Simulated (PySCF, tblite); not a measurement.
Isomers of C5H7O2S (doublet state). Computed with GFN2-xTB (tblite): harmonic, unscaled wavenumbers at the GFN2-xTB geometry, gas phase. Against measured fundamentals such values can be off by several per cent, at times by over 20. One conformer each. Open shells enter through the occupations alone, without spin polarisation, and single modes of such species can be off by tens of per cent.

Electronic energies: B3LYP/pcH-1 single points on the GFN2-xTB geometries (PySCF, gas phase).

```csv
SMILES,"electronic energy, lowest = 0 (kcal/mol)"
C=[C]CS(=O)(=O)C=C,34.9
[CH2][S@@](=O)/C(C=O)=C/C,0.0
C[C@H]1C=[C]CS1(=O)=O,15.8
CC1=[C]S(=O)(=O)CC1,21.0
[H]/[C]=C\CS(=O)(=O)C=C,37.7
[H]/[C]=C\S(=O)(=O)CC=C,39.0
```

How do GFN2-xTB zero-point energies change the relative energies?

```json
{"SMILES": "[CH2][S@@](=O)/C(C=O)=C/C", "ZPE (kcal/mol)": "65.5", "of it from modes above 1550 cm⁻¹": "35.1", "electronic (kcal/mol)": "0.0", "with ZPE, lowest = 0 (kcal/mol)": "0.0", "lowest mode (cm⁻¹)": "46", "rings": "0"}
{"SMILES": "C[C@H]1C=[C]CS1(=O)=O", "ZPE (kcal/mol)": "68.7", "of it from modes above 1550 cm⁻¹": "32.8", "electronic (kcal/mol)": "15.8", "with ZPE, lowest = 0 (kcal/mol)": "18.9", "lowest mode (cm⁻¹)": "27", "rings": "1"}
{"SMILES": "CC1=[C]S(=O)(=O)CC1", "ZPE (kcal/mol)": "69.5", "of it from modes above 1550 cm⁻¹": "32.6", "electronic (kcal/mol)": "21.0", "with ZPE, lowest = 0 (kcal/mol)": "24.9", "lowest mode (cm⁻¹)": "77", "rings": "1"}
{"SMILES": "C=[C]CS(=O)(=O)C=C", "ZPE (kcal/mol)": "65.0", "of it from modes above 1550 cm⁻¹": "35.5", "electronic (kcal/mol)": "34.9", "with ZPE, lowest = 0 (kcal/mol)": "34.4", "lowest mode (cm⁻¹)": "10", "rings": "0"}
{"SMILES": "[H]/[C]=C\\CS(=O)(=O)C=C", "ZPE (kcal/mol)": "66.0", "of it from modes above 1550 cm⁻¹": "35.7", "electronic (kcal/mol)": "37.7", "with ZPE, lowest = 0 (kcal/mol)": "38.1", "lowest mode (cm⁻¹)": "37", "rings": "0"}
{"SMILES": "[H]/[C]=C\\S(=O)(=O)CC=C", "ZPE (kcal/mol)": "65.3", "of it from modes above 1550 cm⁻¹": "36.2", "electronic (kcal/mol)": "39.0", "with ZPE, lowest = 0 (kcal/mol)": "38.7", "lowest mode (cm⁻¹)": "34", "rings": "0"}
```

The zero-point energies span 4.5 kcal/mol, from `C=[C]CS(=O)(=O)C=C` to `CC1=[C]S(=O)(=O)CC1`. The order is unchanged.

And how do the electronic energies of GFN2-xTB itself compare?

`[CH2][S@@](=O)/C(C=O)=C/C` 20.6; `C[C@H]1C=[C]CS1(=O)=O` 0.0; `CC1=[C]S(=O)(=O)CC1` 8.5; `C=[C]CS(=O)(=O)C=C` 36.4; `[H]/[C]=C\CS(=O)(=O)C=C` 46.3; `[H]/[C]=C\S(=O)(=O)CC=C` 34.8 kcal/mol, lowest = 0. Against the energies above, taken from the same isomer `[CH2][S@@](=O)/C(C=O)=C/C`, the largest difference is 36.4 kcal/mol.

What do entropy and thermal enthalpy add at 298.15 K and 1 bar (rigid rotor, harmonic oscillator, one conformer each)?

| SMILES | point group | symmetry number | S (cal/(mol K)) | H − H(0) (kcal/mol) | ZPE + H − H(0) − TS (kcal/mol) |
| --- | --- | --- | --- | --- | --- |
| [CH2][S@@](=O)/C(C=O)=C/C | C1 | 1 | 102.0 | 7.17 | 42.3 |
| C[C@H]1C=[C]CS1(=O)=O | C1 | 1 | 92.4 | 5.95 | 47.1 |
| CC1=[C]S(=O)(=O)CC1 | C1 | 1 | 91.1 | 5.87 | 48.2 |
| [H]/[C]=C\CS(=O)(=O)C=C | C1 | 1 | 99.4 | 6.75 | 43.1 |
| [H]/[C]=C\S(=O)(=O)CC=C | C1 | 1 | 104.0 | 7.24 | 41.6 |

S holds R ln(2S + 1) for the spin.

Not tabulated: `C=[C]CS(=O)(=O)C=C` (lowest mode only 10 cm⁻¹).

Wall time of the runs with 15 atoms in the input: PySCF (6 runs), 72 s to 2.4 min each. They ran on one thread of various AMD EPYC, Arm Neoverse and Intel Xeon processors. The hosts were shared with other jobs.
